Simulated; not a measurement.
Species: Np56+. Configuration: [Kr] 4d1. All-electron calculation, scalar-relativistic Kohn-Sham, LB94 model potential, spin-polarised, spherical densities, finite nucleus; open shells are filled with parallel spins first (spin-orbit coupling, left out, can overturn this in heavy ions); Fermi nuclear charge, rms radius 5.7436 fm. Program: a radial shooting solver on a logarithmic mesh with Libxc functionals.

Unscreened Slater integrals over Kohn-Sham orbitals (eV). They are taken over the spin-up orbitals.

\begin{tabular}{lr}
integral & value \\ \hline
F0(4d,4d) & 81.781 \\
F2(4d,4d) & 41.451 \\
F4(4d,4d) & 28.286 \\
F0(4d,4p) & 81.165 \\
F2(4d,4p) & 41.289 \\
G1(4d,4p) & 50.979 \\
G3(4d,4p) & 32.790 \\
F0(4d,4s) & 83.055 \\
G2(4d,4s) & 41.182 \\
F0(4d,3d) & 104.30 \\
F2(4d,3d) & 31.899 \\
F4(4d,3d) & 16.235 \\
G0(4d,3d) & 10.010 \\
G2(4d,3d) & 12.998 \\
G4(4d,3d) & 10.318 \\
F0(4p,4p) & 80.840 \\
F2(4p,4p) & 41.850 \\
F0(4p,4s) & 82.638 \\
G1(4p,4s) & 55.205 \\
F0(4p,3d) & 102.21 \\
F2(4p,3d) & 29.975 \\
G1(4p,3d) & 9.6371 \\
G3(4p,3d) & 9.8245 \\
F0(4s,4s) & 84.660 \\
F0(4s,3d) & 105.66 \\
G2(4s,3d) & 10.427 \\
F0(3d,3d) & 184.58 \\
F2(3d,3d) & 94.650 \\
F4(3d,3d) & 61.043 \\
\end{tabular}

Derived for the open shells (J is the average intra-shell exchange parameter used in DFT+U). 4d: Racah B = F2/49 - 5 F4/441 = 0.5252 eV, C = 35 F4/441 = 2.245 eV, C/B = 4.27, F4/F2 = 0.682, J = (F2 + F4)/14 = 4.981 eV.

Cost: the run behind this took 0.36 s of wall time on one thread (processor not recorded).
